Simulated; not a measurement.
The tungsten ion W3+, configuration [Xe] 4f14 5d3. Method: Dirac Kohn-Sham, AM05, spin-unpolarised, spherical densities, finite nucleus; open shells fill j = l - 1/2 first; Fermi nuclear charge, rms radius 5.3658 fm; computed with a radial shooting solver on a logarithmic mesh with Libxc functionals.

Radial electron density D(r) = 4 pi r^2 rho(r):

| r (bohr) | D(r) (e/bohr) |
|---|---|
| 0.002155 | 24.09 |
| 0.002874 | 35.17 |
| 0.003833 | 49.56 |
| 0.005112 | 66.64 |
| 0.006818 | 84.28 |
| 0.009094 | 98.57 |
| 0.01213 | 104.9 |
| 0.01618 | 101.5 |
| 0.02158 | 94.07 |
| 0.02878 | 95.60 |
| 0.03838 | 113.7 |
| 0.05119 | 133.4 |
| 0.06828 | 128.5 |
| 0.09107 | 107.6 |
| 0.1215 | 111.2 |
| 0.162 | 123.8 |
| 0.2161 | 93.27 |
| 0.2882 | 63.83 |
| 0.3844 | 74.23 |
| 0.5127 | 65.26 |
| 0.6838 | 35.27 |
| 0.912 | 19.74 |
| 1.216 | 12.69 |
| 1.622 | 5.977 |
| 2.164 | 1.885 |
| 2.886 | 0.4172 |
| 3.849 | 0.05541 |
| 5.134 | 0.003086 |

D(r) has 4 maxima, at r = 0.0125, 0.0564, 0.157, 0.416 bohr, and minima at 0.0243, 0.102, 0.295 bohr, inside which lie 2.01, 11.12, 29.89 electrons.

The calculation behind this needed 0.16 s (wall time) on one thread (processor not recorded).
